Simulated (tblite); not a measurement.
Compound: C7H9O2 (doublet state).
Numbering: `[H]/[C:1]=[CH:2]\[C@:3]([CH3:4])([CH:5]=[CH2:6])[C:7](=[O:8])[OH:9]` (hydrogens: H10 on C1; H11 on C2; H12, H13, H14 on C4; H15 on C5; H16, H17 on C6; H18 on O9)

Computed geometry: GFN2-xTB, gas phase. This method treats the open shell by occupation alone, without spin polarisation.

(1) Give the optimised bond lengths and angles.

Results:

(1) 
| bond | length (bohr) | order |
| --- | --- | --- |
| C1=C2 | 2.417 | double |
| C2–C3 | 2.972 | single |
| C3–C4 | 2.873 | single |
| C3–C5 | 2.831 | single |
| C5=C6 | 2.498 | double |
| C3–C7 | 2.866 | single |
| C7=O8 | 2.277 | double |
| C7–O9 | 2.530 | single |
| C1–H10 | 2.007 | single |
| C2–H11 | 2.046 | single |
| C4–H12, C4–H13, C4–H14 | 2.054 | single |
| C5–H15 | 2.045 | single |
| C6–H16 | 2.034 | single |
| C6–H17 | 2.033 | single |
| O9–H18 | 1.834 | single |

Bonds in one row agree within 0.02 bohr and their mean is given. Orders are formal, as drawn. A selection of angles:
| angle | degrees |
| --- | --- |
| C1–C2–C3 | 126.3 |
| C2–C3–C4 | 111.6 |
| C2–C3–C5 | 105.5 |
| C2–C3–C7 | 102.5 |
| C4–C3–C5 | 114.7 |
| C4–C3–C7 | 112.7 |
| C5–C3–C7 | 108.8 |
| C3–C5–C6 | 126.2 |
| C3–C7–O8 | 124.4 |
| C3–C7–O9 | 113.4 |
| O8–C7–O9 | 122.1 |
| H18–O9–C7 | 109.8 |

Torsions: C1–C2–C3–C4 1° (synperiplanar); C2–C3–C5–C6 108° (anticlinal); C2–C3–C7–O8 71° (synclinal); H18–O9–C7–C3 178° (antiperiplanar).

C6 (carbon bonded to C and 2 H) is planar (angles 123.1°, 120.9° and 116.0°, sum 360.0°, 0.00 Å off the plane of its three neighbours). C7 (carbon bonded to C and 2 O) is planar (angles 124.4°, 122.1° and 113.4°, sum 360.0°, 0.01 Å off the plane of its three neighbours). C2 (carbon bonded to 2 C and H) is planar (angles 126.3°, 122.9° and 110.8°, sum 360.0°, 0.00 Å off the plane of its three neighbours). The C–C distances run from 1.279 Å (C1=C2, drawn double) to 1.573 Å (C2–C3, drawn single), a spread of 0.294 Å. The 2 C–O bonds span 1.205 Å (C7=O8, drawn double) to 1.339 Å (C7–O9, drawn single), a spread of 0.134 Å. Of the pairs four or more bonds apart, O9···H13 is among the closest relative to their van der Waals radii: 2.41 Å, 89 % of the sum of Bondi's values. C5 (carbon bonded to 2 C and H) is planar (angles 126.2°, 120.3° and 113.5°, sum 360.0°, 0.01 Å off the plane of its three neighbours).

Point group: C1 (no symmetry element, even within 0.4 Å). Its GFN2-xTB frequencies are all real (lowest 29 cm⁻¹). Torsions: C1–C2–C3–C4 1°, C2–C3–C5–C6 108°, C2–C3–C7–O8 71°, C3–C7–O9–H 178°. 3 starts were optimised and ended at 0.00, 0.34 and 1.61 kcal/mol (GFN2-xTB); the lowest of these is shown.

One conformer stands for the species.

Wall times with 18 atoms in the input: GFN2-xTB harmonic vibrations run, 2 s; GFN2-xTB geometry optimisation, 2.1 s. They ran on one thread of Intel Xeon at 2.5 GHz. The times give a sense of scale, and aren't a controlled comparison. The hosts were shared with other jobs.
